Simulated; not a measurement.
C6H15InO, SMILES `C[CH](C)[In]([OH])[CH](C)C`, one more setting.

```yaml
crystal:
  periodic: [false, false, false]
  atoms:
    - {symbol: C, position_ang: [0.996594, 1.632592, -2.461663]}
    - {symbol: C, position_ang: [1.476171, 0.979768, -1.174922]}
    - {symbol: C, position_ang: [2.106102, 1.994071, -0.228783]}
    - {symbol: In, position_ang: [-0.140619, -0.116794, -0.207830]}
    - {symbol: O, position_ang: [-1.889701, 0.065408, -1.195899]}
    - {symbol: C, position_ang: [-0.605554, -1.379561, 1.493967]}
    - {symbol: C, position_ang: [-0.963681, -2.776665, 1.003215]}
    - {symbol: C, position_ang: [-1.750773, -0.761385, 2.284819]}
    - {symbol: H, position_ang: [1.819147, 2.157713, -2.964399]}
    - {symbol: H, position_ang: [0.591924, 0.906370, -3.171350]}
    - {symbol: H, position_ang: [0.215746, 2.375525, -2.271171]}
    - {symbol: H, position_ang: [2.228318, 0.221792, -1.420504]}
    - {symbol: H, position_ang: [1.389923, 2.761941, 0.080519]}
    - {symbol: H, position_ang: [2.502391, 1.529839, 0.678081]}
    - {symbol: H, position_ang: [2.937607, 2.518483, -0.717256]}
    - {symbol: H, position_ang: [-1.840276, 0.592826, -1.995360]}
    - {symbol: H, position_ang: [0.284676, -1.436987, 2.126945]}
    - {symbol: H, position_ang: [-0.132994, -3.267621, 0.487889]}
    - {symbol: H, position_ang: [-1.246487, -3.419845, 1.846966]}
    - {symbol: H, position_ang: [-1.814394, -2.753585, 0.316380]}
    - {symbol: H, position_ang: [-1.486998, 0.208813, 2.715298]}
    - {symbol: H, position_ang: [-2.635183, -0.615848, 1.658791]}
    - {symbol: H, position_ang: [-2.041930, -1.416868, 3.116256]}
basis:
  gaussian: {orbitals: def2-TZVP, final_grid: {core_spheres: 20, valence_spheres: 16, degree: 47}}
hamiltonian: {xc: {name: B97}, pseudopotentials: {relativity: none}}
output: {forces: true}
```

```sh
$ dft run in.yaml --threads 4 --pin off --events-out ev --progress --plain --max-ram 66560MiB --backend cuda --devices 0, --max-vram 37GiB
```

It prints (some lines left out):

```
Functional definition: B97
2356 factors; their error is unknown
mean field evaluation 1: about -13660.3043 eV, gradient 1.1e2 eV
mean field evaluation 2: about -13593.2098 eV, gradient 2.0e2 eV
mean field evaluation 4: about -13688.9195 eV, gradient 1.1e1 eV
mean field evaluation 8: about -13689.1834 eV, gradient 1.5e-1 eV
mean field evaluation 16: about -13689.1793 eV, gradient 1.3e-3 eV
mean field -13689.17930442 eV, -503.0680605786 hartree, gradient 4.8e-5 eV, S^2 0.000000; 0 other end points of the search recorded, 0 dependent functions left out
reference -13689.17935113 eV, -503.0680622950 hartree; 40, 40 occupied and 317, 317 virtual orbitals, 2356 factors
Total energy: -13689.17935113 eV, -503.0680622950 hartree
Atom 0 at     0.996594     1.632592    -2.461663 Å, force    -0.067418     0.107174    -0.240285 eV/Å
Atom 1 at     1.476171     0.979768    -1.174922 Å, force     0.094997    -0.171320    -0.021914 eV/Å
Atom 2 at     2.106102     1.994071    -0.228783 Å, force     0.125176     0.166942     0.166887 eV/Å
Atom 3 at    -0.140619    -0.116794    -0.207830 Å, force     0.142921    -0.017449     0.058830 eV/Å
Atom 4 at    -1.889701     0.065408    -1.195899 Å, force    -0.270054    -0.029576    -0.064261 eV/Å
Atom 5 at    -0.605554    -1.379561     1.493967 Å, force     0.188759     0.024926     0.076076 eV/Å
Atom 6 at    -0.963681    -2.776665     1.003215 Å, force    -0.049712    -0.254582    -0.079373 eV/Å
Atom 7 at    -1.750773    -0.761385     2.284819 Å, force    -0.193564     0.111408     0.155321 eV/Å
Atom 8 at     1.819147     2.157713    -2.964399 Å, force     0.036662     0.030066    -0.042172 eV/Å
Atom 9 at     0.591924     0.906370    -3.171350 Å, force    -0.015008    -0.027343    -0.047527 eV/Å
Atom 10 at     0.215746     2.375525    -2.271171 Å, force    -0.036074     0.041845    -0.006571 eV/Å
Atom 11 at     2.228318     0.221792    -1.420504 Å, force     0.038371    -0.037630    -0.013155 eV/Å
Atom 12 at     1.389923     2.761941     0.080519 Å, force    -0.027150     0.046870     0.025154 eV/Å
Atom 13 at     2.502391     1.529839     0.678081 Å, force     0.028877    -0.014503     0.050869 eV/Å
Atom 14 at     2.937607     2.518483    -0.717256 Å, force     0.051510     0.035487    -0.011717 eV/Å
Atom 15 at    -1.840276     0.592826    -1.995360 Å, force    -0.010627     0.058500    -0.096583 eV/Å
Atom 16 at     0.284676    -1.436987     2.126945 Å, force     0.041390    -0.003810     0.031124 eV/Å
Atom 17 at    -0.132994    -3.267621     0.487889 Å, force     0.038208    -0.035649    -0.025826 eV/Å
Atom 18 at    -1.246487    -3.419845     1.846966 Å, force    -0.013562    -0.050785     0.037433 eV/Å
Atom 19 at    -1.814394    -2.753585     0.316380 Å, force    -0.036477    -0.018747    -0.030200 eV/Å
Atom 20 at    -1.486998     0.208813     2.715298 Å, force     0.005967     0.050750     0.030849 eV/Å
Atom 21 at    -2.635183    -0.615848     1.658791 Å, force    -0.047738     0.010022    -0.008074 eV/Å
Atom 22 at    -2.041930    -1.416868     3.116256 Å, force    -0.025453    -0.022596     0.055114 eV/Å
Dipole moment:     0.527027     0.076906     0.059781 e Å
```

It took 4 s on 4 threads of an AMD EPYC 7R13 on a shared host and a share of an NVIDIA H100 80 GB, with 1.3 GiB of host memory at the peak.
